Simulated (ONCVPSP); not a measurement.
# Pseudopotentials across the periodic table

Generated with ld1.x 7.5 (TM, RRKJ, ultrasoft, PAW), atompaw 4.2 or ONCVPSP 4.0.1. The cutoff is in Ry: for ld1.x and atompaw files where the sum of valence levels is converged to 10 mRy in a Bessel basis, for ONCV files where the hardest occupied wave has 1 mHa per electron of residual kinetic energy. The error is the largest all-electron minus pseudo excitation energy over each file’s own test configurations (ionisations up to +4, promotions, holes and added fractions of an electron), all of which were solved. The labels leave out finer settings (local radius, basis sizes, second energies), which also bear on the numbers. Spin-polarised tests are not counted. The rows are a selection from randomly drawn settings: files with unsolved tests, undetermined cutoffs or missed reference levels are left out.

A true bound ghost makes a file unfit for plane-wave use even where its test errors are small: the radial tests pick states by their node count and pass the ghost by.

| element | potential | cutoff (Ry) | largest error (meV) | bound ghosts |
| --- | --- | --- | --- | --- |
| Li | ONCV, LDA (Perdew-Wang 92), scalar-relativistic, rc 1.20/1.00/1.30 (spd), local smoothed, core correction no, reference 1s2 2s1, qcut 7.5/9.2/6.8, projectors 3/2/1 | 55 | +1401 | none |
| P | ONCV, revPBE, non-relativistic, rc 1.55/2.00/1.60 (spd), local s, core correction yes, reference 3s2 3p2.5, qcut 3.3/3.6/5.9, projectors 0/2/1 | 105 | +141 | none |
| Fe | ONCV, LDA (Perdew-Wang 92), scalar-relativistic, rc 1.15/1.15/1.35 (spd), local smoothed, core correction yes, reference 3s2 3p6 3d6 4s2, qcut 13.5/14.2/12.7, projectors 2/2/2 | 115 | +5.5 | none |
| Tc | ONCV, PBE, scalar-relativistic, rc 2.24/1.25/2.35 (spd), local smoothed, core correction no, reference 4s2 4p6 4d5 5s2, qcut 6.3/7.3/7.9, projectors 2/2/2 | 83 | -9.4 | none |
| Ru | ONCV, PBE, non-relativistic, rc 1.25/1.30/1.55 (spd), local smoothed, core correction yes, reference 4s2 4p6 4d5, qcut 6.8/5.3/5.5, projectors 3/1/2 | 141 | +50 | none |
| Hg | ONCV, PBE, scalar-relativistic, rc 1.40/1.70/2.05 (spd), local smoothed, core correction yes, reference 5s2 5p6 5d10 6s0.5, qcut 7.1/6.5/7.1, projectors 2/3/2 | 46 | -4.4 | none |

(1) Fill in the row for Ne: ONCV, PBEsol, scalar-relativistic, rc 0.50/1.20/1.20 (spd), local smoothed, core correction yes, reference 2s2 2p6, qcut 11.6/14.4/8.8, projectors 1/1/2.

(2) Fill in the row for Am: ONCV, PBE, scalar-relativistic, rc 2.50/2.90/2.20/1.80 (spdf), local smoothed, core correction no, reference 5f7 6s2 6p6 7s1.75 7p0.25, qcut 4.6/4.1/4.2/9.9, projectors 2/3/2/2.

(3) Fill in the row for Cu: ONCV, PBE, scalar-relativistic, rc 1.80/0.95/1.50/1.55 (spdf), local smoothed, core correction yes, reference 3p6 3d9 4s2, qcut 3.2/14.8/8.6/7.8, projectors 2/2/3/2.

Answers

(1) cutoff 433 Ry, largest error +270 meV, bound ghosts: none.

(2) cutoff 76 Ry, largest error -120 meV, bound ghosts: s.

(3) cutoff 86 Ry, largest error +697 meV, bound ghosts: s.

Timing: 9 timed runs behind this needed 2.2 to 7.2 s of wall time each (median 3.9 s), on one thread (processor not recorded).
